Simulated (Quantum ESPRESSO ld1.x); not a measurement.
Results of a calculation; reference values are marked as such.
Problem. Rn26+, 60 electrons, occupied as [Ar] 3d10 4s2 4p5 4d10 4f14 5f1 (not the ground configuration). Code: ld1.x of Quantum ESPRESSO 7.5. Model: Dirac Kohn-Sham, relativistic LDA (MacDonald-Vosko exchange, VWN5 correlation), spin-unpolarised, spherical densities, point nucleus; open shells are shared between the two j in proportion to 2j + 1. Some entries of the table are withheld. Estimate them.

orbital,occ.,eigenvalue (eV),r(max) (bohr),<r^2> (bohr^2)
1s1/2,2,-98478.1,0.0091,0.0003178
2s1/2,2,-18535.7,0.054,0.004728
2p1/2,2,-17872.4,0.040,(1)
2p3/2,4,-15157.0,0.047,(2)
3s1/2,2,-5080.67,0.152,0.03048
3p1/2,2,-4779.03,0.141,0.02754
3p3/2,4,-4161.95,0.157,0.03372
3d3/2,4,-3672.85,0.121,0.02546
3d5/2,6,-3542.47,0.125,0.02712
4s1/2,2,-1728.98,0.337,0.1413
4p1/2,1.66667,(3),0.335,0.1415
4p3/2,3.33333,(4),0.366,0.1687
4d3/2,4,-1217.88,0.354,0.1685
4d5/2,6,-1187.20,0.363,0.1770
4f5/2,6,(5),(6),0.1688
4f7/2,8,(7),(8),0.1727
5f5/2,0.428571,-498.372,0.847,0.8409
5f7/2,0.571429,-495.964,0.854,0.8509

Solution. 
(1) 2p1/2 <r^2> (bohr^2): 0.003301
(2) 2p3/2 <r^2> (bohr^2): 0.004470
(3) 4p1/2 eigenvalue (eV): -1595.10
(4) 4p3/2 eigenvalue (eV): -1435.19
(5) 4f5/2 eigenvalue (eV): -901.570
(6) 4f5/2 r(max) (bohr): 0.311
(7) 4f7/2 eigenvalue (eV): -893.711
(8) 4f7/2 r(max) (bohr): 0.314

Time and hardware: the run behind this took 0.92 s on one thread (processor not recorded).
